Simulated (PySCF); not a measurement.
**Nuclear repulsion and electron count by hand**

System: Cl4Sn (SMILES [Cl][Sn]([Cl])([Cl])[Cl]), singlet, at a GFN2-xTB geometry (such geometries of metal compounds can be far from the true shape) (all electrons, no relativity). Level: BHANDHLYP/STO-3G in PySCF. Sums are taken with unrounded values, so a last digit can differ.

Coordinates (Å):

```
atom         x         y         z
----  --------  --------  --------
Cl1   -1.80033  -0.84417  -1.18852
Sn2    0.00000   0.00000   0.00000
Cl3   -0.31677   2.26358   0.37714
Cl4    1.94528  -0.31513  -1.21776
Cl5    0.17181  -1.10428   2.02914
```

### Question
Work out the nuclear repulsion energy and the numbers of alpha and beta electrons.

### Answer
In atomic units each pair adds Z_i Z_j / r_ij, with r in bohr (1 bohr = 0.529177 Å).
| pair | r (Å) | r (bohr) | Z_i Z_j | term (Eh) |
|---|---|---|---|---|
| Cl1-Sn2 | 2.3165 | 4.3776 | 850 | 194.1691 |
| Cl1-Cl3 | 3.7829 | 7.1486 | 289 | 40.4273 |
| Cl1-Cl4 | 3.7829 | 7.1486 | 289 | 40.4273 |
| Cl1-Cl5 | 3.7829 | 7.1486 | 289 | 40.4273 |
| Sn2-Cl3 | 2.3165 | 4.3776 | 850 | 194.1691 |
| Sn2-Cl4 | 2.3165 | 4.3776 | 850 | 194.1691 |
| Sn2-Cl5 | 2.3165 | 4.3776 | 850 | 194.1691 |
| Cl3-Cl4 | 3.7829 | 7.1486 | 289 | 40.4273 |
| Cl3-Cl5 | 3.7829 | 7.1486 | 289 | 40.4273 |
| Cl4-Cl5 | 3.7829 | 7.1486 | 289 | 40.4273 |
The sum is 1019.2400 Eh; PySCF gives 1019.2400 Eh. The atomic numbers add up to 118, so at charge +0 there are 118 electrons; multiplicity 1 means 0 unpaired, so 59 alpha and 59 beta.
